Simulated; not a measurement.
Reactions of AlFH₃P (`[F][AlH][PH2]`).

Program: an electronic-structure code. Geometries: PBE0-D4/def2-TZVP. ΔE: electronic, gas phase. CCSD(T)/CBS adds triple-zeta CCSD(T) − MP2 to the extrapolated MP2 energy (def2 sets, frozen cores). This one scheme is used for every species, atoms too. Functionals use def2-TZVPP. Open shells (•) are unrestricted, without spin–orbit coupling. Spin–orbit coupling would lower the free atoms: a little for Al, F. Elements past krypton have def2 core potentials. Bonds to Ga, Sb are less sure, by a few kJ/mol each and by 10 to 20 or more in all where they break to atoms, as the def2 sets lack core-valence functions. Scalar relativity is left out up to krypton. Each species was taken in one conformer, which may not be the lowest.

```tsv
reaction	ωB97M-V (kcal/mol)	B2PLYP (kcal/mol)	PBE-D4 (kcal/mol)
`[F][AlH][PH2]` + `N=C(O)O` → `OC(O)=NP` + `[F][AlH2]`	14.3	14.6	15.9
`[F][AlH][PH2]` + `CBN` → `CB(N)P` + `[F][AlH2]`	9.4	9.9	9.8
`[F][AlH][PH2]` + `[SiH3]S` → `[F][AlH][S][SiH3]` + PH₃	-18.0	-17.6	-16.0
`[F][AlH][PH2]` + `[OH][SbH2]` → `P[O][SbH2]` + `[F][AlH2]`	13.5	13.7	17.4
`[F][AlH][PH2]` + `N[SiH2]N` → `N[SiH2][NH][AlH][F]` + PH₃	-14.1	-14.4	-10.7
`[F][AlH][PH2]` + CH₃NH₂ → `CNP` + `[F][AlH2]`	16.2	16.9	19.4
`[F][AlH][PH2]` + `N[SiH2]B(O)Cl` → `[NH2][Al]([F])[PH2]` + `OB([SiH3])Cl`	-13.8	-14.5	-14.0
`[F][AlH][PH2]` + `[PH2][GaH2]` → `P[PH][GaH2]` + `[F][AlH2]`	11.9	12.7	10.6
`[F][AlH][PH2]` → Al• + F• + 3 H• + P•	429.2	420.8	425.8
`[F][AlH][PH2]` + `[OH][AlH2]` → `[AlH2][O]P` + `[F][AlH2]`	13.4	13.4	17.6
```

Problem. Give the CCSD(T)/CBS values in the same order. (An estimate is asked.)

Solution. Computed: 15.5, 9.4, -17.9, 14.6, -13.7, 17.9, -14.3, 10.8, 428.1, 15.0 kcal/mol.

Largest T1 diagnostic: 0.018, for Al•.

Wall times of runs on species here (4 to 11 atoms): PBE-D4/def2-TZVPP single point (22 runs), 0.4 to 3.8 s each; B97M-V/def2-TZVPP single point (20 runs), 0.9 to 16 s each; PBE0-D4/def2-TZVP relaxation (22 runs), 1.4 s to 2 min each; PBE0-D4/def2-TZVP vibrational analysis (20 runs), 3 s to 3.4 min each. They ran on 2 to 4 threads of various AMD EPYC, Arm Neoverse and Intel Xeon processors (where recorded). Some hosts were shared, so the times are rough. The program was a development build.
